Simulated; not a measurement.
All-electron atom: Ge IV in [Ar] 3d10 4f1 (not the ground configuration). All-electron calculation, scalar-relativistic Kohn-Sham, PBEsol, spin-polarised, spherical densities, point nucleus; open shells are filled with parallel spins first. Program: a radial shooting solver on a logarithmic mesh with Libxc functionals.

Normalised radial functions P(r) = r R(r), r in bohr:

r	3s down	3p up
0.003731	0.1545	0.0055
0.004976	0.1960	0.0094
0.006637	0.2450	0.0160
0.008852	0.3001	0.0270
0.01181	0.3571	0.0451
0.01575	0.4079	0.0743
0.021	0.4382	0.1202
0.02801	0.4269	0.1892
0.03736	0.3477	0.2872
0.04983	0.1762	0.4146
0.06646	-0.0926	0.5581
0.08864	-0.4182	0.6801
0.1182	-0.6918	0.7112
0.159	-0.7421	0.5550
0.212	-0.4186	0.1590
0.2828	0.2503	-0.4296
0.3771	0.9884	-1.0140
0.503	1.3974	-1.3290
0.6709	1.2816	-1.2388
0.8948	0.8223	-0.8578
1.193	0.3643	-0.4349
1.592	0.1043	-0.1524
2.123	0.0172	-0.0334
2.832	0.0014	-0.0040
3.777	0.0000	-0.0002
5.037	0.0000	0.0000
6.719	0.0000	0.0000
8.961	0.0000	0.0000
11.95	0.0000	0.0000

3s down: eigenvalue -210.26 eV, 2 radial nodes at r = 0.0608, 0.257 bohr, <r> = 0.624 bohr, 90 % of the charge inside 0.933 bohr. 3p up: eigenvalue -157.53 eV, 1 radial node at r = 0.231 bohr, <r> = 0.646 bohr, 90 % of the charge inside 0.993 bohr.

Cost: the calculation behind this took 0.2 s (wall time) on one thread (processor not recorded).
